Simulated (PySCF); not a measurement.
Isomers of C7H9F3O.

All values: PBE0/pcSseg-1 (PySCF) at GFN2-xTB geometries, gas phase, one conformer each.

Task: Rank by dipole moment, lowest first.
A. `[CH3:1][O:2][C@@H:3]1[CH2:4]/[C:5](=[CH:6]/[CH:7]([F:8])[F:9])[C@@H:10]1[F:11]` with C1–O2–C3–C4 180°, C5–C6–C7–F8 -87°
B. `[F:1][CH:2]([F:3])[C@@H:4]1[C@H:5]2[O:6][C@H:7]2[CH2:8][CH2:9][C@H:10]1[F:11]` with F1–C2–C4–C5 55°, C2–C4–C5–O6 157°, C4–C5–O6–C7 112°, C5–O6–C7–C8 -111°, O6–C7–C8–C9 45°
C. `[CH2:1]=[CH:2][C:3](=[CH2:4])[C@H:5]([O:6][CH3:7])[C:8]([F:9])([F:10])[F:11]` with C1–C2–C3–C4 174°, C2–C3–C5–O6 -147°, C3–C5–O6–C7 168°
D. `[CH2:1]=[CH:2][CH2:3]/[C:4](=[CH:5]\[C:6]([F:7])([F:8])[F:9])[CH2:10][OH:11]` with C1–C2–C3–C4 108°, C2–C3–C4–C5 -108°, C3–C4–C10–O11 169°, C4–C10–O11–H -63°
E. `[O:1]=[C:2]([CH:3]1[CH2:4][CH2:5][CH2:6][CH2:7]1)[C:8]([F:9])([F:10])[F:11]` with O1–C2–C3–C4 19°, C2–C3–C4–C5 -104°, C3–C4–C5–C6 -35°, C4–C5–C6–C7 42°, C5–C6–C7–C3 -34°

Result: C (1.81 D), B (2.19 D), D (2.73 D), E (3.11 D), A (3.48 D).

Task: Rank by LUMO energy, lowest first.
A. `[O:1]=[C:2]([CH:3]1[CH2:4][CH2:5][CH2:6][CH2:7]1)[C:8]([F:9])([F:10])[F:11]` with O1–C2–C3–C4 19°, C2–C3–C4–C5 -104°, C3–C4–C5–C6 -35°, C4–C5–C6–C7 42°, C5–C6–C7–C3 -34°
B. `[F:1][CH:2]([F:3])[C@@H:4]1[C@H:5]2[O:6][C@H:7]2[CH2:8][CH2:9][C@H:10]1[F:11]` with F1–C2–C4–C5 55°, C2–C4–C5–O6 157°, C4–C5–O6–C7 112°, C5–O6–C7–C8 -111°, O6–C7–C8–C9 45°
C. `[CH2:1]=[CH:2][C:3](=[CH2:4])[C@H:5]([O:6][CH3:7])[C:8]([F:9])([F:10])[F:11]` with C1–C2–C3–C4 174°, C2–C3–C5–O6 -147°, C3–C5–O6–C7 168°
D. `[CH2:1]=[CH:2][CH2:3]/[C:4](=[CH:5]\[C:6]([F:7])([F:8])[F:9])[CH2:10][OH:11]` with C1–C2–C3–C4 108°, C2–C3–C4–C5 -108°, C3–C4–C10–O11 169°, C4–C10–O11–H -63°

Result: A (-1.48 eV), C (-1.06 eV), D (-0.83 eV), B (1.34 eV).

Task: Rank by HOMO energy, highest first.
A. `[CH3:1][C@@:2]1([C:3](=[O:4])[F:5])[CH2:6][CH2:7][C@@H:8]([F:9])[C@H:10]1[F:11]` with C1–C2–C3–O4 -124°, C1–C2–C6–C7 164°, C2–C6–C7–C8 -31°, C6–C7–C8–F9 -110°, C7–C8–C10–F11 -102°
B. `[O:1]=[C:2]([CH:3]1[CH2:4][CH2:5][CH2:6][CH2:7]1)[C:8]([F:9])([F:10])[F:11]` with O1–C2–C3–C4 19°, C2–C3–C4–C5 -104°, C3–C4–C5–C6 -35°, C4–C5–C6–C7 42°, C5–C6–C7–C3 -34°
C. `[CH3:1][O:2][C@@H:3]1[CH2:4]/[C:5](=[CH:6]/[CH:7]([F:8])[F:9])[C@@H:10]1[F:11]` with C1–O2–C3–C4 180°, C5–C6–C7–F8 -87°
D. `[CH2:1]=[CH:2][C:3](=[CH2:4])[C@H:5]([O:6][CH3:7])[C:8]([F:9])([F:10])[F:11]` with C1–C2–C3–C4 174°, C2–C3–C5–O6 -147°, C3–C5–O6–C7 168°

Result: D (-7.03 eV), C (-7.65 eV), B (-8.16 eV), A (-9.19 eV).

All values together:

| SMILES | μ (D) | HOMO (eV) | LUMO (eV) | lowest IAO charge (e) | highest IAO charge (e) | lowest Hirshfeld charge (e) | highest Hirshfeld charge (e) |
| --- | --- | --- | --- | --- | --- | --- | --- |
| CO[C@@H]1C/C(=C/C(F)F)[C@@H]1F | 3.48 | -7.65 | -1.05 | -0.377 (O) | +0.440 (C) | -0.137 (O) | +0.144 (C) |
| C=CC(=C)[C@H](OC)C(F)(F)F | 1.81 | -7.03 | -1.06 | -0.375 (O) | +0.785 (C) | -0.124 (O) | +0.253 (C) |
| C[C@@]1(C(=O)F)CC[C@@H](F)[C@H]1F | 1.79 | -9.19 | -0.85 | -0.419 (C) | +0.609 (C) | -0.210 (O) | +0.248 (C) |
| C=CC/C(=C\C(F)(F)F)CO | 2.73 | -7.76 | -0.83 | -0.536 (O) | +0.798 (C) | -0.212 (O) | +0.258 (C) |
| FC(F)[C@@H]1[C@H]2O[C@H]2CC[C@H]1F | 2.19 | -8.11 | 1.34 | -0.404 (O) | +0.444 (C) | -0.154 (O) | +0.149 (C) |
| O=C(C1CCCC1)C(F)(F)F | 3.11 | -8.16 | -1.48 | -0.360 (O) | +0.758 (C) | -0.195 (O) | +0.252 (C) |

Conformers: `[CH3:1][O:2][C@@H:3]1[CH2:4]/[C:5](=[CH:6]/[CH:7]([F:8])[F:9])[C@@H:10]1[F:11]` with C1–O2–C3–C4 180°, C5–C6–C7–F8 -87°; `[CH2:1]=[CH:2][C:3](=[CH2:4])[C@H:5]([O:6][CH3:7])[C:8]([F:9])([F:10])[F:11]` with C1–C2–C3–C4 174°, C2–C3–C5–O6 -147°, C3–C5–O6–C7 168°; `[CH3:1][C@@:2]1([C:3](=[O:4])[F:5])[CH2:6][CH2:7][C@@H:8]([F:9])[C@H:10]1[F:11]` with C1–C2–C3–O4 -124°, C1–C2–C6–C7 164°, C2–C6–C7–C8 -31°, C6–C7–C8–F9 -110°, C7–C8–C10–F11 -102°; `[CH2:1]=[CH:2][CH2:3]/[C:4](=[CH:5]\[C:6]([F:7])([F:8])[F:9])[CH2:10][OH:11]` with C1–C2–C3–C4 108°, C2–C3–C4–C5 -108°, C3–C4–C10–O11 169°, C4–C10–O11–H -63°; `[F:1][CH:2]([F:3])[C@@H:4]1[C@H:5]2[O:6][C@H:7]2[CH2:8][CH2:9][C@H:10]1[F:11]` with F1–C2–C4–C5 55°, C2–C4–C5–O6 157°, C4–C5–O6–C7 112°, C5–O6–C7–C8 -111°, O6–C7–C8–C9 45°; `[O:1]=[C:2]([CH:3]1[CH2:4][CH2:5][CH2:6][CH2:7]1)[C:8]([F:9])([F:10])[F:11]` with O1–C2–C3–C4 19°, C2–C3–C4–C5 -104°, C3–C4–C5–C6 -35°, C4–C5–C6–C7 42°, C5–C6–C7–C3 -34°.

Cost: 6 timed runs behind this (PBE0/pcSseg-1 NMR shielding; inputs of 20 atoms) took 37 s to 2.5 min of wall time each (median 47 s), on one thread of Arm Neoverse V2 (where recorded). Some hosts were shared, so the times are rough.
